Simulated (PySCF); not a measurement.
HNaO (SMILES [OH][Na]), singlet, geometry from GFN2-xTB (such geometries of metal compounds can be far from the true shape).

Input for PySCF:
```python
from pyscf import gto, scf, dft, solvent

mol = gto.M(
    atom='''
Na   -0.591580   -0.370112   -0.500287
O     0.669634    0.372379    0.566791
H     1.150300    1.092201    0.968827
''',
    basis='def2-tzvp',
    charge=0,
    spin=0,
    verbose=4,
)

mf = dft.RKS(mol)
mf.xc = 'b3lyp'
mf = mf.PCM()
mf.with_solvent.method = 'IEF-PCM'
mf.with_solvent.eps = 4.7113
mf.with_solvent.vdw_scale = 1.1
mf.kernel()
```

Question: Give the HOMO-LUMO gap at the level B3LYP/def2-TZVP, IEF-PCM(chloroform) run with PySCF.

Answer: 5.15 eV

Question: Give the nuclear repulsion energy at the level B3LYP/def2-TZVP, IEF-PCM(chloroform).

Answer: 32.2960 Eh

Question: What is the computed Mulliken (on the basis functions themselves) charges in atom order (B3LYP/def2-TZVP, IEF-PCM(chloroform))?

Answer: Na1 0.78, O2 -1.05, H3 0.28

Question: Give the number of basis functions at the level B3LYP/def2-TZVP, IEF-PCM(chloroform).

Answer: 69

Question: Give the HOMO energy at the level B3LYP/def2-TZVP, IEF-PCM(chloroform).

Answer: -6.03 eV

Question: What dipole moment does B3LYP/def2-TZVP, IEF-PCM(chloroform) give?

Answer: 6.24 D
